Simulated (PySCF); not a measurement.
PySCF job for BCl₂, SMILES [B](Cl)Cl, multiplicity 2, CAM-B3LYP/def2-TZVPD. Geometry optimised at PBE0-D3(BJ)/def2-TZVP. The isomer is the one that the SMILES or the coordinates give; other isomers of the formula were not compared.

```python
import numpy as np
from pyscf import gto, scf, dft, lo
from pyscf.data import radii
from pyscf.prop.polarizability import uks as pol

mol = gto.M(
    atom='''
    Cl    0.00000000   -1.52813121    0.10114480
    B     0.00000000    0.00000000   -0.68778461
    Cl    0.00000000    1.52813121    0.10114480
    ''',
    basis='def2-TZVPD',
    charge=0,
    spin=1,
    max_memory=1600,
    verbose=4,
)
mf = dft.UKS(mol, xc='cam-b3lyp').density_fit(auxbasis='def2-universal-jkfit')
mf.grids.level = 3
mf.conv_tol = 1e-10
mf.max_cycle = 100
mf.kernel()
fine, coarse = mf.grids, dft.Grids(mol).set(level=1).build(with_non0tab=True)
for _ in range(3):  # follow internal instabilities
    mf.grids = coarse
    mo, _, stable, _ = mf.stability(return_status=True, nroots=4)
    mf.grids = fine
    if stable:
        break
    mf.kernel(mf.make_rdm1(mo, mf.mo_occ))
mf.analyze()

# [left out here: the lines that compute and print the populations, bond orders and multipoles]
```

Output:

```
PySCF version 2.14.0

[INPUT] verbose = 4
[INPUT] num. atoms = 3
[INPUT] num. electrons = 39
[INPUT] charge = 0
[INPUT] spin (= nelec alpha-beta = 2S) = 1
[INPUT] symmetry False subgroup None
[INPUT] Mole.unit = angstrom
[INPUT] Symbol           X                Y                Z      unit          X                Y                Z       unit  Magmom
[INPUT]  1 Cl     0.000000000000  -1.528131210000   0.101144800000 AA    0.000000000000  -2.887749469300   0.191135970924 Bohr   0.0
[INPUT]  2 B      0.000000000000   0.000000000000  -0.687784610000 AA    0.000000000000   0.000000000000  -1.299724545591 Bohr   0.0
[INPUT]  3 Cl     0.000000000000   1.528131210000   0.101144800000 AA    0.000000000000   2.887749469300   0.191135970924 Bohr   0.0

nuclear repulsion = 102.348486438977
number of shells = 45
number of NR pGTOs = 196
number of NR cGTOs = 129
basis = def2-TZVPD
ecp = {}


[settings echo left out]
init E= -945.620369402818
  alpha nocc = 20  HOMO = -0.148540686822827  LUMO = -0.0441932045619673
  beta  nocc = 19  HOMO = -0.398324933904268  LUMO = -0.148540686822823

WARN: HOMO -0.148540686822827 >= LUMO -0.148540686822823

cycle= 1 E= -945.259132164816  delta_E= 0.361  |g|= 0.216  |ddm|= 1.06
  alpha nocc = 20  HOMO = -0.312137881080144  LUMO = -0.0525775390487162
  beta  nocc = 19  HOMO = -0.392970211008656  LUMO = -0.0990828858603905
  HOMO = -0.31213788108  LUMO = -0.0990828858604  gap/eV = 5.79752
cycle= 2 E= -945.262572340628  delta_E= -0.00344  |g|= 0.248  |ddm|= 0.398
  alpha nocc = 20  HOMO = -0.280019560311278  LUMO = -0.0128659125751405
  beta  nocc = 19  HOMO = -0.402985346772638  LUMO = -0.0564266129646569
  HOMO = -0.280019560311  LUMO = -0.0564266129647  gap/eV = 6.08427
cycle= 3 E= -945.29528944846  delta_E= -0.0327  |g|= 0.0213  |ddm|= 0.174
  alpha nocc = 20  HOMO = -0.283164691307068  LUMO = -0.00946647425863034
  beta  nocc = 19  HOMO = -0.402597861830744  LUMO = -0.0504062624367947
  HOMO = -0.283164691307  LUMO = -0.0504062624368  gap/eV = 6.33368
cycle= 4 E= -945.296017685571  delta_E= -0.000728  |g|= 0.00761  |ddm|= 0.0491
  alpha nocc = 20  HOMO = -0.285328581430612  LUMO = -0.00894503184219886
  beta  nocc = 19  HOMO = -0.401847188895096  LUMO = -0.0483895018272733
  HOMO = -0.285328581431  LUMO = -0.0483895018273  gap/eV = 6.44744
cycle= 5 E= -945.296166070541  delta_E= -0.000148  |g|= 0.00238  |ddm|= 0.0279
  alpha nocc = 20  HOMO = -0.285724822308804  LUMO = -0.00910345473910823
  beta  nocc = 19  HOMO = -0.402084843483024  LUMO = -0.0484839459654474
  HOMO = -0.285724822309  LUMO = -0.0484839459654  gap/eV = 6.45565
cycle= 6 E= -945.296176282781  delta_E= -1.02e-05  |g|= 0.00106  |ddm|= 0.00579
  alpha nocc = 20  HOMO = -0.285592169356409  LUMO = -0.00894157491581282
  beta  nocc = 19  HOMO = -0.402012384345486  LUMO = -0.0482872417642355
  HOMO = -0.285592169356  LUMO = -0.0482872417642  gap/eV = 6.45740
cycle= 7 E= -945.296177893693  delta_E= -1.61e-06  |g|= 0.000208  |ddm|= 0.00245
  alpha nocc = 20  HOMO = -0.28561662046635  LUMO = -0.00890078177208053
  beta  nocc = 19  HOMO = -0.402018293185334  LUMO = -0.0482619093628749
  HOMO = -0.285616620466  LUMO = -0.0482619093629  gap/eV = 6.45875
cycle= 8 E= -945.296177972789  delta_E= -7.91e-08  |g|= 5.05e-05  |ddm|= 0.00054
  alpha nocc = 20  HOMO = -0.28561587145747  LUMO = -0.00890634974869187
  beta  nocc = 19  HOMO = -0.402028962256544  LUMO = -0.0482708633247775
  HOMO = -0.285615871457  LUMO = -0.0482708633248  gap/eV = 6.45849
cycle= 9 E= -945.296177976299  delta_E= -3.51e-09  |g|= 2.46e-05  |ddm|= 8.64e-05
  alpha nocc = 20  HOMO = -0.285613156688417  LUMO = -0.00890320258841015
  beta  nocc = 19  HOMO = -0.402024349269154  LUMO = -0.048271145344728
  HOMO = -0.285613156688  LUMO = -0.0482711453447  gap/eV = 6.45841
cycle= 10 E= -945.296177976807  delta_E= -5.08e-10  |g|= 4.38e-06  |ddm|= 2.95e-05
  alpha nocc = 20  HOMO = -0.285613272322514  LUMO = -0.0089028586507176
  beta  nocc = 19  HOMO = -0.402024949780615  LUMO = -0.0482714009059677
  HOMO = -0.285613272323  LUMO = -0.048271400906  gap/eV = 6.45840
cycle= 11 E= -945.296177976856  delta_E= -4.87e-11  |g|= 2.03e-06  |ddm|= 1e-05
  alpha nocc = 20  HOMO = -0.28561382563062  LUMO = -0.00890315532463504
  beta  nocc = 19  HOMO = -0.402024639448656  LUMO = -0.0482717971383302
  HOMO = -0.285613825631  LUMO = -0.0482717971383  gap/eV = 6.45841
Extra cycle  E= -945.296177976857  delta_E= -1.14e-12  |g|= 1.88e-06  |ddm|= 3e-06
converged SCF energy = -945.296177976857  <S^2> = 0.75275153  2S+1 = 2.0027496
tot grids = 17816
uhf_internal: lowest eigs of H = [0.16208297 0.39889593 0.41099255 0.41769074]
<class 'pyscf.df.df_jk.DFUKS'> wavefunction is stable in the internal stability analysis
**** SCF Summaries ****
Total Energy =                        -945.296177976856711
Nuclear Repulsion Energy =             102.348486438977389
One-electron Energy =                -1507.095563955102079
Two-electron Energy =                  459.450899539267880
[...]
spin_pop of  2 Cl 2py       0.00000
spin_pop of  2 Cl 2pz       0.00000
spin_pop of  2 Cl 3px      -0.00979
spin_pop of  2 Cl 3py      -0.00510
spin_pop of  2 Cl 3pz       0.07333
spin_pop of  2 Cl 4px       0.00013
spin_pop of  2 Cl 4py       0.00058
spin_pop of  2 Cl 4pz       0.00122
spin_pop of  2 Cl 5px      -0.00000
spin_pop of  2 Cl 5py       0.00022
spin_pop of  2 Cl 5pz       0.00011
spin_pop of  2 Cl 6px      -0.00000
spin_pop of  2 Cl 6py       0.00007
spin_pop of  2 Cl 6pz       0.00011
spin_pop of  2 Cl 7px       0.00000
spin_pop of  2 Cl 7py       0.00003
spin_pop of  2 Cl 7pz       0.00002
spin_pop of  2 Cl 3dxy     -0.00003
spin_pop of  2 Cl 3dyz     -0.00062
spin_pop of  2 Cl 3dz^2     0.00080
spin_pop of  2 Cl 3dxz      0.00005
spin_pop of  2 Cl 3dx2-y2    0.00061
spin_pop of  2 Cl 4dxy      0.00001
spin_pop of  2 Cl 4dyz      0.00005
spin_pop of  2 Cl 4dz^2     0.00001
spin_pop of  2 Cl 4dxz      0.00000
spin_pop of  2 Cl 4dx2-y2    0.00003
spin_pop of  2 Cl 5dxy      0.00000
spin_pop of  2 Cl 5dyz      0.00006
spin_pop of  2 Cl 5dz^2     0.00005
spin_pop of  2 Cl 5dxz     -0.00000
spin_pop of  2 Cl 5dx2-y2    0.00002
spin_pop of  2 Cl 4f-3      0.00005
spin_pop of  2 Cl 4f-2      0.00001
spin_pop of  2 Cl 4f-1     -0.00000
spin_pop of  2 Cl 4f+0      0.00001
spin_pop of  2 Cl 4f+1     -0.00000
spin_pop of  2 Cl 4f+2      0.00006
spin_pop of  2 Cl 4f+3      0.00000
 ** Mulliken Spin Density (per atom)  **
spin density of  0 Cl =      0.06586
spin density of  1 B =      0.86827
spin density of  2 Cl =      0.06586
 ** Mulliken pop alpha/beta on meta-lowdin orthogonal AOs **
 ** Mulliken pop       alpha | beta **
pop of  0 Cl 1s        0.99999 | 0.99999
pop of  0 Cl 2s        0.99984 | 0.99984
pop of  0 Cl 3s        0.89658 | 0.89573
pop of  0 Cl 4s        0.00350 | 0.00200
pop of  0 Cl 5s        0.00120 | 0.00021
pop of  0 Cl 6s        0.00052 | 0.00008
pop of  0 Cl 2px       0.99996 | 0.99996
pop of  0 Cl 2py       0.99995 | 0.99995
pop of  0 Cl 2pz       0.99996 | 0.99995
pop of  0 Cl 3px       0.89839 | 0.90818
pop of  0 Cl 3py       0.77596 | 0.78106
pop of  0 Cl 3pz       0.93620 | 0.86288
pop of  0 Cl 4px       0.00074 | 0.00061
pop of  0 Cl 4py       0.00254 | 0.00197
pop of  0 Cl 4pz       0.00249 | 0.00128
pop of  0 Cl 5px       0.00006 | 0.00006
pop of  0 Cl 5py       0.00041 | 0.00020
pop of  0 Cl 5pz       0.00020 | 0.00009
pop of  0 Cl 6px       0.00009 | 0.00009
pop of  0 Cl 6py       0.00017 | 0.00009
pop of  0 Cl 6pz       0.00023 | 0.00012
pop of  0 Cl 7px       0.00001 | 0.00001
pop of  0 Cl 7py       0.00011 | 0.00008
pop of  0 Cl 7pz       0.00006 | 0.00004
pop of  0 Cl 3dxy      0.00136 | 0.00139
pop of  0 Cl 3dyz      0.00364 | 0.00426
pop of  0 Cl 3dz^2     0.00162 | 0.00082
pop of  0 Cl 3dxz      0.00034 | 0.00029
pop of  0 Cl 3dx2-y2    0.00389 | 0.00328
pop of  0 Cl 4dxy      0.00002 | 0.00002
pop of  0 Cl 4dyz      0.00020 | 0.00015
pop of  0 Cl 4dz^2     0.00019 | 0.00018
pop of  0 Cl 4dxz      0.00004 | 0.00004
pop of  0 Cl 4dx2-y2    0.00020 | 0.00017
pop of  0 Cl 5dxy      0.00005 | 0.00005
pop of  0 Cl 5dyz      0.00016 | 0.00009
pop of  0 Cl 5dz^2     0.00016 | 0.00010
pop of  0 Cl 5dxz      0.00003 | 0.00003
pop of  0 Cl 5dx2-y2    0.00014 | 0.00012
pop of  0 Cl 4f-3      0.00019 | 0.00014
pop of  0 Cl 4f-2      0.00007 | 0.00006
pop of  0 Cl 4f-1      0.00012 | 0.00012
pop of  0 Cl 4f+0      0.00013 | 0.00011
pop of  0 Cl 4f+1      0.00000 | 0.00000
pop of  0 Cl 4f+2      0.00028 | 0.00022
pop of  0 Cl 4f+3      0.00008 | 0.00008
pop of  1 B 1s        0.99988 | 0.99980
pop of  1 B 2s        0.67244 | 0.34554
pop of  1 B 3s        0.01074 | 0.00412
pop of  1 B 4s        0.00017 | 0.00002
pop of  1 B 5s        0.00018 | 0.00015
pop of  1 B 6s        0.00021 | 0.00010
pop of  1 B 2px       0.19280 | 0.17330
pop of  1 B 2py       0.35686 | 0.35671
pop of  1 B 2pz       0.67724 | 0.16391
pop of  1 B 3px       0.00126 | 0.00112
pop of  1 B 3py       0.00795 | 0.00752
pop of  1 B 3pz       0.00224 | 0.00182
pop of  1 B 4px       0.00013 | 0.00010
pop of  1 B 4py       0.00040 | 0.00041
pop of  1 B 4pz       0.00013 | 0.00010
pop of  1 B 3dxy      0.00182 | 0.00173
pop of  1 B 3dyz      0.00272 | 0.00299
pop of  1 B 3dz^2     0.00115 | 0.00197
pop of  1 B 3dxz      0.00093 | 0.00144
pop of  1 B 3dx2-y2    0.00212 | 0.00149
pop of  1 B 4dxy      0.00005 | 0.00004
pop of  1 B 4dyz      0.00014 | 0.00015
pop of  1 B 4dz^2     0.00004 | 0.00008
pop of  1 B 4dxz      0.00000 | 0.00000
pop of  1 B 4dx2-y2    0.00019 | 0.00017
pop of  1 B 5dxy      0.00009 | 0.00008
pop of  1 B 5dyz      0.00017 | 0.00015
pop of  1 B 5dz^2     0.00092 | 0.00012
pop of  1 B 5dxz      0.00005 | 0.00005
pop of  1 B 5dx2-y2    0.00051 | 0.00009
pop of  1 B 4f-3      0.00054 | 0.00059
pop of  1 B 4f-2      0.00004 | 0.00005
pop of  1 B 4f-1      0.00013 | 0.00028
pop of  1 B 4f+0      0.00026 | 0.00027
pop of  1 B 4f+1      0.00000 | 0.00000
pop of  1 B 4f+2      0.00100 | 0.00077
pop of  1 B 4f+3      0.00037 | 0.00036
pop of  2 Cl 1s        0.99999 | 0.99999
pop of  2 Cl 2s        0.99984 | 0.99984
pop of  2 Cl 3s        0.89658 | 0.89573
pop of  2 Cl 4s        0.00350 | 0.00200
pop of  2 Cl 5s        0.00120 | 0.00021
pop of  2 Cl 6s        0.00052 | 0.00008
pop of  2 Cl 2px       0.99996 | 0.99996
pop of  2 Cl 2py       0.99995 | 0.99995
pop of  2 Cl 2pz       0.99996 | 0.99995
pop of  2 Cl 3px       0.89839 | 0.90818
pop of  2 Cl 3py       0.77596 | 0.78106
pop of  2 Cl 3pz       0.93620 | 0.86288
pop of  2 Cl 4px       0.00074 | 0.00061
pop of  2 Cl 4py       0.00254 | 0.00197
pop of  2 Cl 4pz       0.00249 | 0.00128
pop of  2 Cl 5px       0.00006 | 0.00006
pop of  2 Cl 5py       0.00041 | 0.00020
pop of  2 Cl 5pz       0.00020 | 0.00009
pop of  2 Cl 6px       0.00009 | 0.00009
pop of  2 Cl 6py       0.00017 | 0.00009
pop of  2 Cl 6pz       0.00023 | 0.00012
pop of  2 Cl 7px       0.00001 | 0.00001
pop of  2 Cl 7py       0.00011 | 0.00008
pop of  2 Cl 7pz       0.00006 | 0.00004
pop of  2 Cl 3dxy      0.00136 | 0.00139
pop of  2 Cl 3dyz      0.00364 | 0.00426
pop of  2 Cl 3dz^2     0.00162 | 0.00082
pop of  2 Cl 3dxz      0.00034 | 0.00029
pop of  2 Cl 3dx2-y2    0.00389 | 0.00328
pop of  2 Cl 4dxy      0.00002 | 0.00002
pop of  2 Cl 4dyz      0.00020 | 0.00015
pop of  2 Cl 4dz^2     0.00019 | 0.00018
pop of  2 Cl 4dxz      0.00004 | 0.00004
pop of  2 Cl 4dx2-y2    0.00020 | 0.00017
pop of  2 Cl 5dxy      0.00005 | 0.00005
pop of  2 Cl 5dyz      0.00016 | 0.00009
pop of  2 Cl 5dz^2     0.00016 | 0.00010
pop of  2 Cl 5dxz      0.00003 | 0.00003
pop of  2 Cl 5dx2-y2    0.00014 | 0.00012
pop of  2 Cl 4f-3      0.00019 | 0.00014
pop of  2 Cl 4f-2      0.00007 | 0.00006
pop of  2 Cl 4f-1      0.00012 | 0.00012
pop of  2 Cl 4f+0      0.00013 | 0.00011
pop of  2 Cl 4f+1      0.00000 | 0.00000
pop of  2 Cl 4f+2      0.00028 | 0.00022
pop of  2 Cl 4f+3      0.00008 | 0.00008
In total            20.00000 | 19.00000
 [note: PySCF takes these on meta-Lowdin orbitals]
 ** Mulliken atomic charges   ( Nelec_alpha | Nelec_beta ) **
charge of  0Cl =      0.00172  (     8.53207      8.46621 )
charge of  1B =     -0.00344  (     2.93586      2.06758 )
charge of  2Cl =      0.00172  (     8.53207      8.46621 )
Dipole moment(X, Y, Z, Debye): -0.00000, -0.00000,  0.22809
Mulliken charges [-0.1319  0.2638 -0.1319] spin [0.0757 0.8487 0.0757]
lowdin charges [ 0.5824 -1.1648  0.5824] spin [0.1477 0.7047 0.1477]
meta_lowdin charges [ 0.0017 -0.0034  0.0017] spin [0.0659 0.8683 0.0659]
bond order Cl1-B2: Mayer 1.318, Wiberg (Lowdin) 2.643
bond order Cl1-Cl3: Mayer 0.016, Wiberg (Lowdin) 0.442
bond order B2-Cl3: Mayer 1.318, Wiberg (Lowdin) 2.643
dipole / D [-0.      0.      0.2281] traceless quadrupole (Buckingham) / D A [[ 1.1431  0.      0.    ]
 [ 0.      0.6035  0.    ]
 [ 0.      0.     -1.7466]]
ESP charges [ 0.0168 -0.0336  0.0168]
Isotropic polarizability 44.3180826974
Polarizability anisotropy 20.8749046456
```

Self-consistency was reached.
